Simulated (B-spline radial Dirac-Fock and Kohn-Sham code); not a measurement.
## X-ray scattering factor of Ag

System: the free silver atom, [Kr] 4d10 5p1 (an excited configuration).

The run's input, task.json:

```json
{"items": [{
  "Z": 47,
  "q": 0,
  "cfg": [[1, 0, 2], [2, 0, 2], [2, 1, 6], [3, 0, 2], [3, 1, 6], [3, 2, 10], [4, 0, 2], [4, 1, 6], [4, 2, 10], [5, 1, 1]],
  "A": 107,
  "rrms": 4.5454,
  "do": ["scatter"],
  "s": [0.0, 0.05, 0.1, 0.15, 0.2, 0.25, 0.3, 0.35, 0.4, 0.45, 0.5, 0.6, 0.7, 0.8, 0.9, 1.0, 1.1, 1.2, 1.4, 1.6, 1.8, 2.0, 2.5, 3.0, 3.5, 4.0, 5.0, 6.0],
  "pz": [0, 0.1, 0.2, 0.3, 0.4, 0.5, 0.6, 0.8, 1.0, 1.2, 1.4, 1.6, 1.8, 2.0, 2.5, 3.0, 4.0, 5.0, 7.0, 10.0, 15.0, 20.0, 30.0, 40.0, 60.0, 100.0],
  "hv_scatter": [1000, 2000, 5000, 10000, 20000, 50000, 100000, 200000]
}]}
```

Run with: `python xray_run.py task.json out`

Model: Dirac-Fock densities. Program: a radial finite-basis atomic code. f₀ is the Fourier transform of the spherical electron density, S the Waller-Hartree incoherent function, and s = sin θ/λ. The electron scattering factor follows from the Mott-Bethe formula f_e = 0.023934 Å⁻¹·(Z − f₀)/s².

```
s (Å⁻¹)      f₀       S  f_e (Å)
      0  47.000   0.000        –
   0.05  45.914   1.409   10.392
    0.1  43.708   3.497    7.879
   0.15  41.092   5.738    6.284
    0.2  38.203   7.903    5.264
   0.25  35.261   9.846    4.495
    0.3  32.466  11.617    3.865
   0.35  29.934  13.294    3.334
    0.4  27.712  14.915    2.885
   0.45  25.798  16.486    2.506
    0.5  24.168  17.994    2.186
    0.6  21.595  20.752    1.689
    0.7  19.656  23.099    1.336
    0.8  18.069  25.044    1.082
    0.9  16.654  26.665    0.897
      1  15.320  28.056    0.758
    1.1  14.038  29.289    0.652
    1.2  12.815  30.409    0.568
    1.4  10.622  32.397    0.444
    1.6   8.867  34.104    0.357
    1.8   7.568  35.570    0.291
      2   6.651  36.826    0.241
    2.5   5.352  39.258    0.159
      3   4.566  40.992    0.113
    3.5   3.862  42.272    0.084
      4   3.207  43.224    0.066
      5   2.205  44.449    0.043
      6   1.634  45.140    0.030
```

f₀ starts at the number of electrons, 47, and has fallen to half at s ≈ 0.53 Å⁻¹. The sum of ⟨r²⟩ over the electrons is 68.52 bohr². It fixes the forward electron scattering factor, f_e(0) = (a₀/3)Σ⟨r²⟩ = 12.087 Å.

Values without a named source are computed, but for edge energies of neutral atoms, which are taken from tables.
